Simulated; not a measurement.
Fractional charge and spin in the 6d shell of rutherfordium: the spin-up occupation runs from 0 to 1 and the spin-down occupation from 0 to 1; the fullest corner is Rf, [Rn] 5f14 7s2 6d(up 1, down 1). Method: scalar-relativistic Kohn-Sham, PBE, spin-polarised, spherical densities, point nucleus; computed with a radial shooting solver on a logarithmic mesh with Libxc functionals. Energy (eV) minus the two flat planes that join the four corners (they meet along the diagonal where the two added fractions sum to one electron); zero is where a piecewise linear energy would lie.

\begin{tabular}{lrrrrr}
down \ up & 0 & 0.25 & 0.5 & 0.75 & 1 \\ \hline
0 & 0.000 & -0.813 & -1.072 & -0.795 & 0.000 \\
0.25 & -0.813 & -1.032 & -0.718 & 0.111 & -0.664 \\
0.5 & -1.072 & -0.718 & 0.148 & -0.593 & -0.867 \\
0.75 & -0.795 & 0.111 & -0.593 & -0.833 & -0.635 \\
1 & 0.000 & -0.664 & -0.867 & -0.635 & 0.000 \\
\end{tabular}

Corners above the fullest one (they belong to Rf+ and the next ion): (up 1, down 0) 5.431 eV, (up 0, down 1) 5.431 eV, (up 0, down 0) 19.253 eV. With half an added electron in each spin the energy lies 0.148 eV from the planes, and with half an added electron in spin up alone -1.072 eV. The planes are only a guide here: the flat-plane condition holds for ground states with one frontier orbital, while this shell is degenerate and averaged over m.

Run times: 15 timed runs behind this took 0.53 to 0.59 s of wall time each (median 0.57 s), on one thread (processor not recorded).
